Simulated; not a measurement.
`SB[SiH2][SbH2]` + ethanol → `CCOBS` + `[SiH3][SbH2]`  (cleavage of the B–Si bond)

Gas-phase electronic energies from the program, PBE0-D4/def2-TZVP geometries. CCSD(T)/CBS is the MP2 limit (def2-TZVPP, def2-QZVPP) plus CCSD(T) − MP2 in def2-TZVPP, frozen cores. DFT in def2-TZVPP. Elements past krypton have def2 core potentials. For Sb outer-core shells are correlated without core-valence functions, which leaves a few kJ/mol of doubt a bond. Each species was taken in one conformer, which may not be the lowest.

```tsv
level	ΔE (kJ/mol)
PBE-D4	-114.3
ωB97X-V	-131.9
r2SCAN	-126.2
MP2/def2-QZVPP	-129.9
```

Task: What does CCSD(T)/CBS give? (An estimate is asked.)

Result: the program gave: -125.9 kJ/mol. The listed levels differ from it by 11.6, -6.0, -0.3, -4.0 kJ/mol.

Largest T1 diagnostic among the species: 0.015.

The D4 term adds +5.1 kJ/mol with B3LYP and +2.8 kJ/mol with PBE0; it sums over pairs of atoms, weighted by their polarisabilities, and B3LYP, whose exchange is more repulsive, gets the larger term. From PBE to PBE0 (25 % exact exchange), in def2-TZVPP and without D4, ΔE moves by −4.6 kJ/mol.

CCSD(T)/CBS has its own doubt, a few kJ/mol and more with outer-core shells, so smaller differences from it don't rank the levels.

B3LYP here is the variant with VWN-RPA as its local correlation; programs differ in this.

Wall times of runs on species here (7 to 12 atoms): PBE-D4/def2-TZVPP single point (4 runs), 2.1 to 2.8 s each; CCSD(T)/def2-TZVPP single point (4 runs), 30 s to 3.2 min each. They ran on 2 to 4 threads of Arm Neoverse V1 (where recorded). Some hosts were shared, so the times are rough. The program was a development build.
